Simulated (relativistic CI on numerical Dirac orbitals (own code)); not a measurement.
# Bh17+: computed level list

Method of calculation: Dirac-Coulomb-Breit CI, KLI orbitals optimised for each configuration, model QED (radiative potential, 1s self-energy scaled to tabulated hydrogen-like ionisation energies), unscaled Slater integrals (own radial code, finite nucleus).

Configuration list (outside the closed core [Xe] 4f14 5d10 6p6): 5f4.6s2, 5f6, 5f5.6s, 5f3.6s2.5g, 5f2.6s2.6d2, 5f3.6s2.6d, 5f3.6s2.7s, 5f3.6s2.6f, 5f2.6s2.7s2, 5f4.7s2. Levels of other configurations are missing.

The lowest level is 5f4.6s2 5I_4, with 55 % of that term; Hund's rules for 5f4.6s2 give 5I with J = 4, in agreement.

| No. | Configuration | Term | J | E (cm⁻¹) | % | Next component (%) |
| --- | --- | --- | --- | --- | --- | --- |
| 1 | 5f4.6s2 | 5I | 4 | 0.0 | 55 | 33 3H |
| 2 | 5f4.6s2 | 3F | 2 | 21489.4 | 34 | 19 3D |
| 3 | 5f4.6s2 | 5I | 5 | 30626.8 | 78 | 18 3H |
| 4 | 5f4.6s2 | 5I | 4 | 44955.2 | 27 | 24 3G |
| 5 | 5f4.6s2 | 5I | 6 | 46331.6 | 52 | 32 3K |
| 6 | 5f4.6s2 | 5F | 1 | 47120.8 | 66 | 29 3D |
| 7 | 5f4.6s2 | 3K | 7 | 52279.9 | 37 | 29 3L |
| 8 | 5f4.6s2 | 3G | 3 | 53343.7 | 39 | 34 5F |
| 9 | 5f4.6s2 | 5G | 2 | 54576.1 | 45 | 15 5F |
| 10 | 5f4.6s2 | 3M | 8 | 56055.7 | 26 | 26 3K |
| 11 | 5f4.6s2 | 5G | 3 | 56841.8 | 45 | 24 3F |
| 12 | 5f4.6s2 | 5S | 2 | 60185.8 | 31 | 30 3P |
| 13 | 5f4.6s2 | 3P | 0 | 60563.4 | 53 | 39 5D |
| 14 | 5f4.6s2 | 3G | 5 | 67981.9 | 28 | 19 3I |
| 15 | 5f4.6s2 | 3K | 6 | 75496.8 | 47 | 41 5I |
| 16 | 5f4.6s2 | 5F | 4 | 77072.3 | 39 | 18 3F |
| 17 | 5f4.6s2 | 5I | 7 | 82491.0 | 52 | 40 3L |
| 18 | 5f4.6s2 | 5D | 1 | 87137.0 | 70 | 29 3P |
| 19 | 5f4.6s2 | 3M | 8 | 87814.9 | 40 | 38 5I |
| 20 | 5f4.6s2 | 5G | 4 | 89768.6 | 41 | 14 1G |
| 21 | 5f4.6s2 | 3H | 4 | 91013.5 | 33 | 15 3F |
| 22 | 5f4.6s2 | 5F | 2 | 92393.3 | 42 | 25 1D |
| 23 | 5f4.6s2 | 3G | 3 | 93752.0 | 44 | 25 5G |
| 24 | 5f4.6s2 | 5G | 5 | 93828.9 | 35 | 20 3G |
| 25 | 5f4.6s2 | 5F | 5 | 95433.1 | 37 | 29 3I |
| 26 | 5f4.6s2 | 3F | 2 | 95439.2 | 29 | 23 5S |
| 27 | 5f4.6s2 | 3H | 6 | 96258.1 | 36 | 26 5G |
| 28 | 5f4.6s2 | 3P | 1 | 97780.6 | 62 | 22 5F |
| 29 | 5f4.6s2 | 5D | 3 | 98322.0 | 32 | 26 3F |
| 30 | 5f4.6s2 | 3M | 9 | 102393.4 | 70 | 30 3L |

Energies count from the lowest computed level.

The mean weight of the leading LS term, summed over parents, in these 30 levels is 44 %, and that of the leading jj configuration (from the same eigenvectors) 83 %, so jj coupling describes them better and the LS labels are nominal.

At this charge energies of transitions that change n are usually good to better than 1 %, and those within a shell (Δn = 0) to a few per cent. Terms inside the open d or f shell come out 10 to 20 % too wide with unscaled integrals.

LS names give the leading component of a level, which can be under half, so a name can repeat, a term be missing and a line seem to break the LS rules.

Timing: the run behind this needed 1.7 s of wall time on one thread (processor not recorded).
